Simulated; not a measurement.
Program: an electronic-structure code. Geometries: PBE0-D4/def2-TZVP. ΔE: electronic, gas phase. CBS: MP2 limit from def2 TZ/QZ plus the TZ coupled-cluster correction, frozen cores. This one scheme is used for every species, atoms too. Functionals use def2-TZVPP. Open shells (•) are unrestricted, without spin–orbit coupling. Spin–orbit coupling would lower the free atoms: a little for B, C, S, Si. Each species was taken in one conformer, which may not be the lowest.

Reaction (atomization): `BS[SiH2]BC` → 2 B• + C• + 8 H• + S• + Si•

`BS[SiH2]BC`:

Z-matrix (Å, degrees):
```
Si
S 1 2.180
B 1 2.008 2 100.3
H 1 1.487 2 105.5 3 120.2
H 1 1.487 2 108.4 3 -123.4
B 2 1.772 1 101.0 3 73.7
C 3 1.549 1 124.1 2 -98.7
H 3 1.200 1 116.4 2 79.1
H 6 1.193 2 116.7 1 -179.2
H 6 1.194 2 121.7 1 1.2
H 7 1.091 3 116.3 1 15.9
H 7 1.092 3 114.5 1 146.4
H 7 1.105 3 102.9 1 -99.8
```

(1) What is ΔE at CCSD(T)/CBS? (An estimate is asked.)

(2) What do these levels give: PBE0-D4, B2PLYP, PBE0, HF/def2-TZVPP, SCS-MP2/def2-TZVPP, MP2/def2-QZVPP? (Best estimate.)

Largest T1 diagnostic among the species: 0.014.

Answers

(1) The calculation gave: +4467.3 kJ/mol.

(2) Computed: PBE0-D4 4501.7, B2PLYP 4437.7, PBE0 4476.1, HF/def2-TZVPP 3474.3, SCS-MP2/def2-TZVPP 4402.3, MP2/def2-QZVPP 4459.2 kJ/mol.

From PBE to PBE0 (25 % exact exchange), in def2-TZVPP and without D4, ΔE moves by −24.9 kJ/mol: exact exchange takes away binding that semilocal exchange gives to molecules. The D4 term adds +48.1 kJ/mol with B3LYP and +25.6 kJ/mol with PBE0; it sums over pairs of atoms, weighted by their polarisabilities, and B3LYP, whose exchange is more repulsive, gets the larger term.

B3LYP here is the variant with VWN-RPA as its local correlation; programs differ in this.

For atomizations the MP2-based limit and the directly extrapolated one differ by several kJ/mol either way, and by 10 to 25 for some Ge, Se and Sn compounds, so smaller differences from it don't rank the levels.

Wall-clock times of runs on species here (13 atoms): PBE0-D4/def2-TZVPP single point, 6.5 s; MP2/def2-QZVPP single point, 50 s; PBE0-D4/def2-TZVP relaxation, 2 min; CCSD(T)/def2-TZVPP single point, 5.5 min. They ran on 4 threads of Arm Neoverse N1. The hosts were shared, so the times are rough. The program was a development build.
